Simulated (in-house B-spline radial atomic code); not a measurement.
Ionisation energies with and without relativity, with size and susceptibility from the Dirac run. Dirac energy differences include first-order Breit, QED and recoil terms. NIST's values go from ground level to ground level; the uncertainty of those that are theory runs from under 0.1 % in few-electron ions to several per cent in heavy many-electron ones. Computed with an all-electron radial atomic-structure program (B-spline basis): non-relativistic Hartree-Fock and Dirac-Hartree-Fock, averages of the configuration (point nuclei without relativity, finite nuclei with it).

| ion | configuration | configuration after | ionisation non-relativistic (eV) | ionisation Dirac Breit and QED (eV) | tabulated value (eV) | radius at density 0.001 (bohr) | diamagnetic susceptibility (10⁻⁶ cm³/mol) |
| --- | --- | --- | --- | --- | --- | --- | --- |
| P6+ | [He] 2s2 2p5 | [He] 2s2 2p4 | 265.18 | 265.23 | 263.57 | 1.537 | -1.5173 |
| Ge6+ | [Ar] 3d8 | [Ar] 3d7 | 146.78 | 145.98 | 144.9 | 2.037 | -6.4273 |
| As6+ | [Ar] 3d9 | [Ar] 3d8 | ? | ? | ? | ? | ? |
| Ru6+ | [Kr] 4d2 | [Kr] 4d1 | 92.51 | 91.69 | 93 | 2.652 | -13.495 |
| Ir6+ | [Xe] 4f14 5d3 | [Xe] 4f14 5d2 | 88.77 | 87.02 | 89 | 2.82 | -21.053 |
| Bi6+ | [Xe] 4f14 5d9 | [Xe] 4f14 5d8 | 108.20 | 106.02 | 103 | 2.711 | -22.611 |
| Es6+ | [Rn] 5f7 | [Rn] 5f6 | ? | ? | ? | ? | ? |
| Bh6+ | [Rn] 5f14 6d1 | [Rn] 5f14 | 75.30 | 72.53 | 74.9 | 2.961 | -30.237 |

(1) Fill in the row of As6+.

(2) Fill in the row of Es6+.

Answers

(1) ionisation non-relativistic (eV): 150.65; ionisation Dirac Breit and QED (eV): 149.79; tabulated value (eV): 147; radius at density 0.001 (bohr): 2.015; diamagnetic susceptibility (10⁻⁶ cm³/mol): -6.4006.

(2) ionisation non-relativistic (eV): 105.67; ionisation Dirac Breit and QED (eV): 93.55; tabulated value (eV): 97; radius at density 0.001 (bohr): 2.973; diamagnetic susceptibility (10⁻⁶ cm³/mol): -30.979.

Cost: 32 timed runs behind this needed 0.04 to 1.9 s of wall time each (median 0.43 s), on one thread (processor not recorded).
